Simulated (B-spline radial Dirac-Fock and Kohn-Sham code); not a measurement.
Photoabsorption cross section of Db⁴⁺ by shell

System: Db⁴⁺ in the configuration [Rn] 5f14 6d1 (predicted ground configuration).

Model: independent-particle photoionisation in a Dirac-Hartree-Slater potential with a Latter tail, all multipoles, thresholds from Dirac-Fock ΔSCF. Program: a radial finite-basis atomic code.

Computed thresholds (eV): K 160773.1, L1 31933.5, L2 30915.0, L3 23439.3, M1 8504.4, M2 8035.7, M3 6242.1, M4 5528.8, M5 5201.9, N1 2403.9, N2 2182.7, N3 1681.4, N4 1338.1, N5 1251.9, N6 798.9, N7 775.0, O1 621.5, O2 526.0, O3 393.1, O4 252.7, O5 233.0, O6 71.79, O7 68.54, P1 135.0, P2 102.0, P3 77.22, P4 43.58, P5 42.20.

```
photon energy (eV)  total (b)  K (%)  L (%)  M (%)  N (%)  O (%)  P (%)
                60     749800      –      –      –      –      –  100.0
               106  2.711e+07      –      –      –      –   95.0    5.0
               138  1.913e+07      –      –      –      –   95.8    4.2
               146  1.602e+07      –      –      –      –   95.7    4.3
               388     719300      –      –      –      –   87.1   12.9
               400     972700      –      –      –      –   90.9    9.1
               600  1.030e+06      –      –      –      –   95.1    4.9
            1486.9  2.147e+06      –      –      –   83.6   15.7    0.7
              1900  1.396e+06      –      –      –   83.7   15.6    0.7
            2984.4     536400      –      –      –   82.6   16.5    0.9
              4070     262400      –      –      –   81.7   17.2    1.1
              6000     316000      –      –   66.8   26.7    6.0    0.5
              7340     221700      –      –   71.0   23.2    5.4    0.5
            8047.8     184500      –      –   72.2   22.1    5.2    0.5
             87800       1627      –   74.3   18.7    5.3    1.4    0.3
```
